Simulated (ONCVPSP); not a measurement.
## Pseudopotential generation for Nb: ONCV, PBE, scalar-relativistic.

ONCVPSP 4.0.1 was run on this input:

```
# ATOM AND REFERENCE CONFIGURATION
# atsym  z   nc   nv     iexc    psfile
  Nb 41.00    7    3        4      upf
#
#   n    l    f
    1    0    2.00
    2    0    2.00
    2    1    6.00
    3    0    2.00
    3    1    6.00
    3    2   10.00
    4    0    2.00
    4    1    6.00
    4    2    4.00
    5    1    1.00
#
# PSEUDOPOTENTIAL AND OPTIMIZATION
# lmax
    2
#
#   l,   rc,      ep,       ncon, nbas, qcut
    0    1.90    0.02    4    7    3.30
    1    1.75    0.00    4    9    6.50
    2    1.60    0.00    4    7    5.70
#
# LOCAL POTENTIAL
# lloc, lpopt,  rc(5),   dvloc0
    4    5    1.00    3.00
#
# VANDERBILT-KLEINMAN-BYLANDER PROJECTORs
# l, nproj, debl
    0    2    3.80
    1    2    3.30
    2    2    2.10
#
# MODEL CORE CHARGE
# icmod, fcfact, rcfact
    3    1.50    1.45
#
# LOG DERIVATIVE ANALYSIS
# epsh1, epsh2, depsh
   -3.00    5.00    0.02
#
# OUTPUT GRID
# rlmax, drl
    6.00    0.01
#
# TEST CONFIGURATIONS
# ncnf
    4
# nvcnf
#   n    l    f
    4
    4    1    6.00
    4    2    4.00
    5    1    0.00
    5    0    1.00
#
    3
    4    1    6.00
    4    2    4.00
    5    1    0.00
#
    3
    4    1    6.00
    4    2    3.00
    5    1    0.00
#
    3
    4    1    6.00
    4    2    1.00
    5    1    0.00
#
```

Command:

```bash
oncvpsp.x < Nb.dat > Nb.out
```

The program printed (shortened: citation, most of the input echo, consistency checks and plot data are left out):

```
ONCVPSP  (Optimized Norm-Conservinng Vanderbilt PSeudopotential)
scalar-relativistic version 4.0.1

#   n    l    f        energy (Ha)
    1    0    2.00    -6.9124847E+02
    2    0    2.00    -9.6725701E+01
    2    1    6.00    -8.6370907E+01
    3    0    2.00    -1.6175781E+01
    3    1    6.00    -1.2790734E+01
    3    2   10.00    -7.2579521E+00
    4    0    2.00    -2.1917052E+00
    4    1    6.00    -1.3148363E+00
    4    2    4.00    -1.5344059E-01
    5    1    1.00    -6.4443117E-02

Reference configufation results
  iterations    25
  all-electron total energy (Ha)   -3.81950361D+03

Begin loop to  construct optimized pseudo wave functions
and semi-local pseudopoentials for all angular momenta

   Wellstate for l =  0  n =  5
     eigenvalue =   0.0200
     asymptotic potential =   0.5200
     half-point radius =  3.2434

   Wellstate for l =  0  n =  7
     eigenvalue =   3.8200
     asymptotic potential =   4.3200
     half-point radius =  3.3548

Calculating optimized projector #   1

 for l=   0

    Fraction of norm inside rc  0.127561
    Optimizing pswf for qcut=   3.30 a_B^-1,  ecut=   5.45 Ha

optimize: ERROR ps0norm > uunorm, code will stop
```

The run stopped because the continuity conditions at rc already need more norm inside rc than the all-electron wave has, so norm conservation cannot be met.

The run took about 0.3 s on one core of a shared server CPU.
